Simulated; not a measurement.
Values are calculated unless marked as measured or tabulated.
Numerical settings for neutral oganesson, [Rn] 5f14 6d10 7s2 7p6. Level of theory: Dirac Kohn-Sham, PBE, spin-unpolarised, spherical densities, point nucleus (a radial shooting solver on a logarithmic mesh with Libxc functionals). The defaults (mesh step 0.008 in ln r, mesh end at 40 bohr or more with all orbitals vanishing there, Anderson mixing 0.5 over 9 steps, residual threshold near 1e-9 with the energy settled to 1e-9 hartree or 1e-11 of itself, here a cap of 85 iterations) give E = -55198.518 hartree and 7p3/2 at -5.464 eV in 15 iterations. Run on one thread of a shared host, so times are rough (Intel(R) Xeon(R) Platinum 8488C): 0.4 s of CPU time, 0.41 s wall, 15 iterations on 2728 mesh points. Changes against that run (0 stands for a change within the tolerance of the run):

setting	iterations	converged	E (mhartree)	e(7p3/2) (meV)	CPU (s)
mesh step in ln r 0.05	15	yes	+1.52	-0.00854	0.1
mesh step in ln r 0.003	15	yes	0	0	1.1
mesh step in ln r 0.2	4	no	diverged	-	0.02
mesh end (bohr) 3	14	level above zero	+4.05e+03	+3.15e+04	0.34
mesh end (bohr) 5	14	yes	+197	+3.31e+03	0.37
residual threshold 1e-16	85	no	0	0	1.1
residual threshold 1e-05	10	yes	0	-0.5	0.28
mixing 0.05	22	yes	0	0	0.41
linear mixing, mixing 0.8	79	yes	0	0	1.3
linear mixing, mixing 0.05	85	no	+0.606	-40.2	1.7
mixing history 2	22	yes	0	0	0.46
iteration cap 2	2	no	+5.82e+03	-4.1e+03	0.09

Settled on a wrong energy, with an occupied level pushed above zero by the early mesh end: mesh end (bohr) 3 (+4.05 hartree). Apart from these: settings that end as converged yet miss the energy by more than 1 mhartree: mesh step in ln r 0.05 (+0.00152 hartree); mesh end (bohr) 5 (+0.197 hartree). A mesh that ends early acts as a hard wall.
